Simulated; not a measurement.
Reactions of CH5AlOS (`C[S][AlH][OH]`).

Program: an electronic-structure code. Geometries: PBE0-D4/def2-TZVP. ΔE: electronic, gas phase. CBS: MP2 limit from def2 TZ/QZ plus the TZ coupled-cluster correction, frozen cores. This one scheme is used for every species. DFT in def2-TZVPP. def2 core potentials past Kr. For Br, In outer-core shells are correlated without core-valence functions, which leaves a few kJ/mol of doubt a bond. Scalar relativity is left out up to krypton. Each species was taken in one conformer, which may not be the lowest.

```json
{"reaction": "`C[S][AlH][OH]` + NH₃ → `[NH2][AlH][OH]` + CH₃SH", "HF/CBS(def2) (kJ/mol)": "6", "ωB97X-V (kJ/mol)": "15"}
{"reaction": "`C[S][AlH][OH]` + `FB[O][InH2]` → `C[S][AlH][O][InH2]` + `OBF`", "HF/CBS(def2) (kJ/mol)": "0", "ωB97X-V (kJ/mol)": "8"}
{"reaction": "`C[S][AlH][OH]` + `C#COCCS` → `C#CO[CH2][AlH][OH]` + `CSCS`", "HF/CBS(def2) (kJ/mol)": "141", "ωB97X-V (kJ/mol)": "110"}
{"reaction": "`C[S][AlH][OH]` + `[OH][Al]([F])[Br]` → `C[S][AlH][F]` + `[OH][Al]([OH])[Br]`", "HF/CBS(def2) (kJ/mol)": "-3", "ωB97X-V (kJ/mol)": "-4"}
{"reaction": "`C[S][AlH][OH]` + `CCSC=S` → `[OH][AlH][CH]=S` + `CCSSC`", "HF/CBS(def2) (kJ/mol)": "115", "ωB97X-V (kJ/mol)": "116"}
{"reaction": "`C[S][AlH][OH]` → `[OH][AlH][CH2]S`", "HF/CBS(def2) (kJ/mol)": "114", "ωB97X-V (kJ/mol)": "107"}
{"reaction": "`C[S][AlH][OH]` + `BC(F)BC` → `[BH2][AlH][S]C` + `CBC(O)F`", "HF/CBS(def2) (kJ/mol)": "241", "ωB97X-V (kJ/mol)": "242"}
{"reaction": "`C[S][AlH][OH]` → `C[O][AlH][SH]`", "HF/CBS(def2) (kJ/mol)": "25", "ωB97X-V (kJ/mol)": "34"}
{"reaction": "`C[S][AlH][OH]` + `C[SiH2]BS` → `C[SiH2][AlH][OH]` + `CSBS`", "HF/CBS(def2) (kJ/mol)": "25", "ωB97X-V (kJ/mol)": "17"}
{"reaction": "`C[S][AlH][OH]` + `[F][AlH][S][SiH3]` → `[CH3][Al]([F])[S][SiH3]` + `[OH][AlH][SH]`", "HF/CBS(def2) (kJ/mol)": "-64", "ωB97X-V (kJ/mol)": "-67"}
```

(1) Give the CCSD(T)/CBS values in the same order. (An estimate is asked.)

Largest T1 diagnostic: 0.016, for `[OH][AlH][CH]=S`.

Answers

(1) The program gave: 18, 8, 113, -3, 114, 110, 250, 41, 21, -69 kJ/mol.

Wall-clock times of runs on species here (4 to 13 atoms): PBE0-D4/def2-TZVPP single point (27 runs), 0.35 to 5.5 s each on 2 to 4 threads; wB97X-V/def2-TZVPP single point (27 runs), 0.9 to 19 s each on 2 to 4 threads; CCSD(T)/def2-TZVPP single point (27 runs), 1.4 s to 5.3 min each on 2 to 4 threads, plus one NVIDIA H100 GPU for 2 of the runs; PBE0-D4/def2-TZVP vibrational analysis (22 runs), 7.5 s to 3.9 min each on 2 to 4 threads. They ran on various AMD EPYC, Arm Neoverse and Intel Xeon processors (where recorded). Some hosts and some GPUs were shared with other jobs. The program was a development build.
